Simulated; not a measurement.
Reactions of C$_{2}$H$_{7}$AlOSi (`OC=[C]([AlH2])[SiH3]`).

Gas-phase electronic energies from the program, PBE0-D4/def2-TZVP geometries. CCSD(T)/CBS adds triple-zeta CCSD(T) − MP2 to the extrapolated MP2 energy (def2 sets, frozen cores). This one scheme is used for every species. Double bonds are as drawn, so ΔE can hold a change between cis and trans. Functionals use def2-TZVPP. For Br, Ga, Ge outer-core shells are correlated without core-valence functions, which leaves a few kJ/mol of doubt a bond. Scalar relativity is left out up to krypton. Each species was taken in one conformer, which may not be the lowest.

| reaction | r2SCAN-D4 (kJ/mol) | CCSD(T)/CBS(def2) (kJ/mol) |
| --- | --- | --- |
| `O/C=[C](\[AlH2])[SiH3]` + `[CH3][GaH2]` → `[SiH3][CH2][GaH2]` + `O/C=[CH]\[AlH2]` | 6 | 4 |
| `O/C=[C](\[AlH2])[SiH3]` + H₂O → `O[SiH3]` + `O/C=[CH]\[AlH2]` | -70 | -66 |
| `O/C=[C](\[AlH2])[SiH3]` + `[OH][GeH]` → `[SiH3][O][GeH]` + `O/C=[CH]\[AlH2]` | -73 | -76 |
| `O/C=[C](\[AlH2])[SiH3]` + `[SiH3]SS` → `[SiH3]SS[SiH3]` + `O/C=[CH]\[AlH2]` | -46 | -46 |
| `O/C=[C](\[AlH2])[SiH3]` + `NC[SiH3]` → `N[CH]([AlH2])[SiH3]` + `O/C=C/[SiH3]` | 35 | 33 |
| `O/C=[C](\[AlH2])[SiH3]` + `BNCC` → `BN([SiH3])CC` + `O/C=[CH]\[AlH2]` | -15 | -20 |
| `O/C=[C](\[AlH2])[SiH3]` + H₂O → `[OH][AlH2]` + `O/C=C/[SiH3]` | -110 | -109 |
| `O/C=[C](\[AlH2])[SiH3]` + `[OH][Ga]([Br])[Br]` → `[SiH3][O][Ga]([Br])[Br]` + `O/C=[CH]\[AlH2]` | -79 | -83 |
| `O/C=[C](\[AlH2])[SiH3]` + `B[SiH2]BO` → `B[SiH2][B](O)[AlH2]` + `O/C=C/[SiH3]` | 59 | 74 |
| `O/C=[C](\[AlH2])[SiH3]` + `N[SiH2][SiH3]` → `[AlH2][NH][SiH2][SiH3]` + `O/C=C/[SiH3]` | -77 | -81 |

Largest T1 diagnostic: 0.020, for `B[SiH2][B](O)[AlH2]`.

Wall times of runs on species here (3 to 15 atoms): PBE0-D4/def2-TZVPP single point (22 runs), 0.2 to 12 s each on 2 to 4 threads; PBE0-D4/def2-TZVP vibrational analysis (16 runs), 0.8 s to 7.2 min each on 2 to 4 threads, plus one NVIDIA H100 GPU for one of the runs. They ran on various AMD EPYC, Arm Neoverse and Intel Xeon processors (where recorded). Some hosts and some GPUs were shared with other jobs. The program was a development build.
